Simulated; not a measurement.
Neutral sulfur, configuration [Ne] 3s2 3p4 (the NIST ground configuration). All-electron calculation, scalar-relativistic Kohn-Sham, BP86, spin-polarised, spherical densities, finite nucleus; open shells are filled with parallel spins first; Fermi nuclear charge, rms radius 3.2611 fm. Program: a radial shooting solver on a logarithmic mesh with Libxc functionals.

Normalised radial functions P(r) = r R(r), r in bohr:

r	3s down
0.005819	0.0578
0.006613	0.0648
0.007456	0.0720
0.008407	0.0798
0.009555	0.0889
0.01077	0.0982
0.01224	0.1088
0.01381	0.1193
0.01569	0.1312
0.01769	0.1428
0.01995	0.1548
0.02267	0.1676
0.02556	0.1793
0.02905	0.1912
0.03276	0.2012
0.03723	0.2101
0.04198	0.2160
0.04733	0.2186
0.05379	0.2170
0.06065	0.2103
0.06893	0.1964
0.07772	0.1761
0.08833	0.1457
0.09959	0.1084
0.1123	0.0625
0.1276	0.0044
0.1439	-0.0574
0.1635	-0.1290
0.1844	-0.1981
0.2096	-0.2695
0.2363	-0.3290
0.2664	-0.3754
0.3028	-0.4038
0.3414	-0.4047
0.388	-0.3732
0.4375	-0.3104
0.4972	-0.2078
0.5606	-0.0814
0.6321	0.0678
0.7184	0.2414
0.81	0.4054
0.9206	0.5670
1.038	0.6931
1.18	0.7883
1.33	0.8330
1.5	0.8319
1.705	0.7838
1.922	0.7031
2.184	0.5925
2.463	0.4790
2.799	0.3603
3.156	0.2606
3.558	0.1775
4.044	0.1097
4.56	0.0648
5.183	0.0338
5.843	0.0168
6.641	0.0072
7.488	0.0029

3s down: eigenvalue -16.282 eV, 2 radial nodes at r = 0.129, 0.600 bohr, <r> = 1.70 bohr, 90 % of the charge inside 2.60 bohr.

Cost: the run behind this took 0.21 s (wall time) on one thread (processor not recorded).
